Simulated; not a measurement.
Results of a calculation; reference values are marked as such.
Species: In3+. Configuration: [Kr] 4d10.

Code: a radial shooting solver on a logarithmic mesh with Libxc functionals. Model: Dirac Kohn-Sham, LDA (Slater exchange, Perdew-Wang correlation), spin-unpolarised, spherical densities, point nucleus.

Energy parts (eV):
total: -159895.158
kinetic: 167972.048
electron-nucleus: -386803.242
Hartree: 63123.600
exchange-correlation: -4187.563

Orbitals (lengths in bohr, moments of r in powers of bohr):
orbital  occ.  eigenvalue (eV)      <r^4>   <1/r>  small-component weight
1s1/2       2        -27733.73  3.729e-06   51.81                3.23e-02
2s1/2       2        -4177.580  0.0006522   11.99                6.81e-03
2p1/2       2        -3900.052  0.0004212   11.98                6.83e-03
2p3/2       4        -3689.473  0.0004917   11.19                6.54e-03
3s1/2       2        -816.4052    0.02973   4.221                1.95e-03
3p1/2       2        -704.2422    0.02899   4.132                1.90e-03
3p3/2       4        -666.2105    0.03276   3.938                1.81e-03
3d3/2       4        -467.0361    0.02846   3.783                1.70e-03
3d5/2       6        -459.2358    0.02959   3.733                1.68e-03
4s1/2       2        -149.1717     0.9918   1.648                5.20e-04
4p1/2       2        -112.4332      1.338   1.530                4.60e-04
4p3/2       4        -105.6951      1.531   1.466                4.35e-04
4d3/2       4         -48.6578      4.333   1.168                2.92e-04
4d5/2       6         -47.7625      4.555   1.152                2.85e-04
4f5/2       0          -9.1439      818.4  0.2805                1.83e-05
4f7/2       0          -9.1418      819.7  0.2802                1.83e-05
5s1/2       0         -33.3819      42.81  0.5892                9.02e-05
5p1/2       0         -25.3307      75.82  0.5095                7.00e-05
5p3/2       0         -24.5378      84.20  0.4947                6.72e-05
5d3/2       0         -14.0744      342.9  0.3544                4.00e-05
5d5/2       0         -13.9814      352.4  0.3523                3.97e-05

The highest occupied level is 4d5/2 at -47.763 eV. The density falls to 0.001 e/bohr^3 at r = 2.98 bohr. For comparison, the ionisation energy in NIST's Atomic Spectra Database is 55.45 eV (measured). In exact Kohn-Sham theory the highest level is minus the ionisation energy, but local and semilocal functionals leave it too shallow, through self-interaction and a potential that decays too fast; potentials with the right tail come closer. Summed over all electrons, <r^2> = 25.67 bohr^2, which gives a Langevin (diamagnetic) susceptibility term of -20.3 x 10^-6 cm^3/mol.

Cost: the calculation behind this took 0.1 s of wall time on one thread (processor not recorded).
